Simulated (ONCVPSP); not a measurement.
PBE ONCV dataset for Te, scalar-relativistic all-electron reference.

```json
{"Element": "Te (Z = 52)", "Generator": "ONCVPSP 4.0.1", "Type": "optimised norm-conserving Vanderbilt (ONCV)", "Functional": "PBE", "Relativity": "scalar-relativistic", "Frozen core": "[Kr] 4d10", "Valence charge": "6", "Reference configuration": "5s2 5p4", "Partial waves": "5s: rc 1.60 bohr, ncon 3, nbas 7, qcut 5.2 1/bohr, 1 projector; 5p: rc 2.35 bohr, ncon 4, nbas 8, qcut 4.1 1/bohr, 2 projectors, debl 2.3 Ha", "Local potential": "polynomial inside 1.15 bohr (lpopt 2, dvloc0 0 Ha)", "Core correction": "polynomial model core, fcfact 0.45"}
```

All-electron outer shells of the reference configuration (PBE, scalar-relativistic, ld1.x):

```csv
shell,level (eV),outermost node (bohr),outermost maximum (bohr)
4p,-114.41,0.38,0.74
4d,-41.65,0.36,0.81
5s,-15.11,0.91,1.80
5p,-5.95,1.00,2.17
```

**Question.** Does this generation succeed?

**Answer.** No. ONCVPSP 4.0.1 stopped with "ERROR pspot: first pseudo wave function has node, program will stop": the optimised pseudo-wave of the first projector has a node, so the radial equation cannot be inverted for a potential. It happened in the s channel.

Run time: the ONCVPSP run behind this lasted 0.25 s of wall time on one thread (processor not recorded).
